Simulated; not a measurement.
`CC([SiH3])[SiH2]F` and `CC(F)[SiH2]F` differ in one atom or group.

PBE0-D4/def2-TZVP geometries, multiplicity 1. Each molecule was computed in one conformer, which needn't be the lowest.

```tsv
property	`CC([SiH3])[SiH2]F`
LUMO energy (PBE/def2-TZVPP) / eV	-0.90
HOMO energy (PBE/def2-TZVPP) / eV	-7.21
HOMO–LUMO gap (ωB97M-V/def2-TZVPP) / eV	12.38
HOMO–LUMO gap (B3LYP/def2-TZVPP) / eV	8.05
HOMO energy (PBE0/def2-TZVPP) / eV	-8.49
HOMO–LUMO gap (PBE0/def2-TZVPP) / eV	8.45
```

Q: Give the same properties after the change, and the shifts. (Estimate.)

A: The calculation gave: 
```tsv
property	`CC(F)[SiH2]F`	shift
LUMO energy (PBE/def2-TZVPP) / eV	-0.81	0.09
HOMO energy (PBE/def2-TZVPP) / eV	-6.99	0.22
HOMO–LUMO gap (ωB97M-V/def2-TZVPP) / eV	12.53	0.15
HOMO–LUMO gap (B3LYP/def2-TZVPP) / eV	8.11	0.06
HOMO energy (PBE0/def2-TZVPP) / eV	-8.47	0.02
HOMO–LUMO gap (PBE0/def2-TZVPP) / eV	8.55	0.10
```

B3LYP here is the variant with VWN-RPA as its local correlation; programs differ in this.

Positive LUMOs are unbound, so they and the gaps depend on the basis.

Wall-clock times of runs on species here (11 to 14 atoms): PBE0-D4/def2-TZVPP single point (2 runs), 2.3 to 4.7 s each; PBE0-D4/def2-TZVP relaxation (2 runs), 19 to 42 s each. They ran on 4 threads of Arm Neoverse V1 or Arm Neoverse V2. The hosts were shared with other jobs. The program was a development build.
